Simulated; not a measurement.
`C[SiH](S)C=O` + `[F][GaH2]` → `C[SiH](F)S` + `O=[CH][GaH2]`  (redistribution)

Calculated with an electronic-structure code (gas phase, PBE0-D4/def2-TZVP geometries, no zero-point term in ΔE). CCSD(T)/CBS adds triple-zeta CCSD(T) − MP2 to the extrapolated MP2 energy (def2 sets, frozen cores). Functionals use def2-TZVPP. For Ga outer-core shells are correlated without core-valence functions, which leaves a few kJ/mol of doubt a bond. Scalar relativity is left out up to krypton. Each species was taken in one conformer, which may not be the lowest.

`C[SiH](S)C=O`:

```xyz
11

C    -1.464    0.292    0.340
Si    0.156   -0.606    0.223
S     0.438   -1.697   -1.596
C     1.593    0.668    0.339
O     1.390    1.858    0.338
H    -2.302   -0.397    0.225
H    -1.529    1.058   -0.437
H    -1.547    0.793    1.308
H     0.341   -1.636    1.280
H     0.281   -0.621   -2.387
H     2.643    0.288    0.366
```

`[F][GaH2]`:

Cartesian coordinates in Å:
```
F 0.360 -0.921 1.300
Ga -0.028 0.071 -0.100
H -0.457 -0.749 -1.350
H 0.125 1.598 0.151
```

`C[SiH](F)S`:

Cartesian coordinates in Å:
```
C -0.885 0.727 0.189
Si 0.704 -0.208 0.362
F 0.471 -1.355 1.456
S 1.365 -1.044 -1.476
H -0.766 1.554 -0.514
H -1.683 0.076 -0.176
H -1.193 1.132 1.156
H 1.836 0.624 0.828
H 0.152 -1.507 -1.824
```

`O=[CH][GaH2]`:

Cartesian coordinates in Å:
```
O -1.550 0.938 0.288
C -0.947 -0.093 0.481
Ga 0.874 -0.060 -0.377
H -1.434 -0.902 1.076
H 2.061 0.584 0.416
H 0.996 -0.467 -1.884
```

```csv
level,ΔE (kJ/mol)
B2PLYP,-31.5
HF/def2-TZVPP,-34.4
MP2/def2-QZVPP,-31.8
HF/CBS(def2),-34.6
```

What does CCSD(T)/CBS give? (Estimate.)

Computed: -34.8 kJ/mol. The listed levels differ from it by 3.3, 0.4, 3.0, 0.2 kJ/mol.

Largest T1 diagnostic among the species: 0.017.

The D4 term adds +3.2 kJ/mol with B3LYP and +2.1 kJ/mol with PBE0; it sums over pairs of atoms, weighted by their polarisabilities, and B3LYP, whose exchange is more repulsive, gets the larger term.

B3LYP here is the variant with VWN-RPA as its local correlation; programs differ in this.

CCSD(T)/CBS has its own doubt, a few kJ/mol and more with outer-core shells, so smaller differences from it don't rank the levels.

Wall times of runs on species here (4 to 11 atoms): PBE0-D4/def2-TZVPP single point (4 runs), 1.9 to 3.6 s each on 2 to 4 threads; CCSD(T)/def2-QZVPP single point, 7 s on one NVIDIA H100 GPU, with 2 threads; MP2/def2-QZVPP single point (3 runs), 12 to 28 s each on 2 to 4 threads; PBE0-D4/def2-TZVP relaxation (4 runs), 9.5 to 64 s each on 2 to 4 threads; CCSD(T)/def2-TZVPP single point (4 runs), 6.5 s to 3.1 min each on 2 to 4 threads; PBE0-D4/def2-TZVP vibrational analysis (3 runs), 27 to 81 s each on 2 threads. The processor was Arm Neoverse V1 (where recorded). Some hosts and some GPUs were shared, so the times are rough. The program was a development build.
